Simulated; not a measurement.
All-electron atom: Mg4+ in [He] 2s2 2p3.75 3p0.25 (fractional occupations, a model configuration).

All-electron calculation, non-relativistic Kohn-Sham, Wu-Cohen GGA, spin-polarised, spherical densities, point nucleus; open shells are filled with parallel spins first. Program: a radial shooting solver on a logarithmic mesh with Libxc functionals.

Energy parts (hartree):
| part | energy |
|---|---|
| total | -191.13852 |
| kinetic | 190.90499 |
| electron-nucleus | -432.41420 |
| Hartree | 64.06533 |
| exchange-correlation | -13.69464 |

Orbitals (lengths in bohr, moments of r in powers of bohr):
orbital  occ.  eigenvalue (hartree)   <1/r>
1s up       1             -50.10989   11.57
1s down     1             -49.97491   11.60
2s up       1              -6.15456   2.275
2s down     1              -5.89232   2.241
2p up       3              -5.02583   2.187
2p down  0.75              -4.73740   2.152
3p up    0.25              -1.50495  0.6944

The highest occupied level is 3p up at -40.952 eV. Spin moment in Bohr magnetons: 2.5. The spin density at the nucleus is -0.424 e/bohr^3 (1s -1.776, 2s 1.352), a Fermi contact field of -22.2 T. Virial ratio -V/T = 2.00122. The density falls to 0.001 e/bohr^3 at r = 2.57 bohr. The electron density at the nucleus is 1104 e/bohr^3.

The calculation behind this took 0.12 s of wall time on one thread (processor not recorded).
